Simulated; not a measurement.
```yaml
crystal:
  periodic: [false, false, false]
  atoms:
    - {symbol: B, position_ang: [0.957369, 0.236265, 0.401687]}
    - {symbol: O, position_ang: [0.572976, 1.065253, -0.605673]}
    - {symbol: C, position_ang: [-0.661961, 0.927246, -1.276171]}
    - {symbol: H, position_ang: [2.028014, 0.426126, 0.919477]}
    - {symbol: H, position_ang: [-0.007412, 0.088296, 1.409630]}
    - {symbol: B, position_ang: [-0.044659, -1.139302, 1.013998]}
    - {symbol: H, position_ang: [-1.122804, -1.372085, 0.531762]}
    - {symbol: H, position_ang: [0.411977, -1.797954, 1.911032]}
    - {symbol: H, position_ang: [0.848605, -1.125754, 0.082952]}
    - {symbol: H, position_ang: [-0.748325, -0.060938, -1.760985]}
    - {symbol: H, position_ang: [-1.511725, 1.044442, -0.580964]}
    - {symbol: H, position_ang: [-0.722055, 1.708395, -2.046746]}
basis:
  gaussian: {orbitals: def2-TZVP, nuclear_model: gaussian}
hamiltonian: {xc: {name: wB97X}}
scf: {omitted_lower_state_checks: [starts]}
```

```sh
$ dft run in.yaml --threads 4 --pin off --events-out ev --progress --plain --max-ram 3916MiB
```

Shortened log:

```
Functional definition: wB97X
  name "wB97X"
  cite "Chai & Head-Gordon, J. Chem. Phys. 128, 084106 (2008) doi:10.1063/1.2834918"
  cite "Becke, J. Chem. Phys. 107, 8554 (1997) doi:10.1063/1.475007"
  parameter omega = 0.3/bohr
  parameter cx = 0.157706
  parameter cx1 = 0.726479
  parameter cx2 = 1.04760
  parameter cx3 = -5.70635
  parameter cx4 = 13.2794
  parameter css1 = -4.33879
  parameter css2 = 18.2308
  parameter css3 = -31.7430
  parameter css4 = 17.2901
  parameter cos1 = 2.37031
  parameter cos2 = -11.3995
  parameter cos3 = 6.58405
  parameter cos4 = -3.78132
  # The coefficients of nought are those of the uniform gas.
  exchange = spin_sum(e_x_unif_sr(omega)*poly(b97_u_x, 1 - cx, cx1, cx2, cx3, cx4)) + cx*exact_x_sr(omega)
      + exact_x_lr(omega)
  correlation = spin_sum(e_c_pw_same_spin*poly(b97_u_same, 1, css1, css2, css3, css4))
      + integral(e_c_pw_opposite_spin*poly(b97_u_opposite, 1, cos1, cos2, cos3, cos4))
these checks for a lower state are left out or cut short: starts
1021 factors; their error is unknown
326 factors; integrals over basis functions are off by at most 1.2e-5 eV
mean field evaluation 1: about -4564.8661 eV, gradient 4.0e1 eV
mean field evaluation 2: about -4565.3737 eV, gradient 4.1e1 eV
mean field evaluation 4: about -4568.0086 eV, gradient 1.5e0 eV
mean field evaluation 8: about -4568.0213 eV, gradient 7.4e-2 eV
mean field evaluation 16: about -4568.0097 eV, gradient 7.2e-5 eV
mean field -4568.00969813 eV, -167.8712600981 hartree, gradient 7.8e-5 eV, S^2 0.000000; 0 other end points of the search recorded, 0 dependent functions left out
reference -4568.00965951 eV, -167.8712586787 hartree; 16, 16 occupied and 156, 156 virtual orbitals, 1021 factors
Total energy: -4568.00965951 eV, -167.8712586787 hartree
Checks for a lower state left out: starts
```

Hardware: 4 threads of Intel Xeon Platinum 8559C on a shared host. Wall time 3.2 s.
